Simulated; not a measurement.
All-electron atom: the actinium ion Ac8+ in [Hg] 6p1. All-electron calculation, non-relativistic Kohn-Sham, PBE, spin-polarised, spherical densities, point nucleus; open shells are filled with parallel spins first (spin-orbit coupling, left out, can overturn this in heavy ions); relativity is left out, which matters for an element this heavy. Program: a radial shooting solver on a logarithmic mesh with Libxc functionals. Some entries of the table are withheld. Estimate them.

orbital,occ.,eigenvalue (hartree),<r^2> (bohr^2)
1s up,1,-3448.732,0.0003858
1s down,1,-3448.731,0.0003858
2s up,1,-596.3675,0.005942
2s down,1,-596.3668,0.005942
2p up,3,-576.3548,0.004367
2p down,3,-576.3535,0.004367
3s up,1,-150.8278,0.03601
3s down,1,-150.8268,0.03601
3p up,3,-141.1204,0.03291
3p down,3,-141.1192,0.03291
3d up,5,-122.9908,0.02499
3d down,5,-122.9896,0.02499
4s up,1,-39.63250,0.1642
4s down,1,-39.63069,0.1642
4p up,3,-35.21567,0.1655
4p down,3,-35.21372,0.1655
4d up,5,-27.00328,0.1662
4d down,5,-27.00123,0.1662
4f up,7,-15.69233,0.1618
4f down,7,-15.69024,0.1618
5s up,1,-11.08486,0.7132
5s down,1,-11.07944,0.7127
5p up,3,-9.42528,(1)
5p down,3,-9.41930,(2)
5d up,5,-6.55329,0.9952
5d down,5,-6.54425,0.9910
6s up,1,(3),2.962
6s down,1,(4),2.958
6p up,1,-3.65942,3.432
6p down,0,-3.61359,3.438

Answer. 
(1) 5p up <r^2> (bohr^2): 0.7844
(2) 5p down <r^2> (bohr^2): 0.7833
(3) 6s up eigenvalue (hartree): -4.20500
(4) 6s down eigenvalue (hartree): -4.16027

The calculation behind this took 0.22 s (wall time) on one thread (processor not recorded).
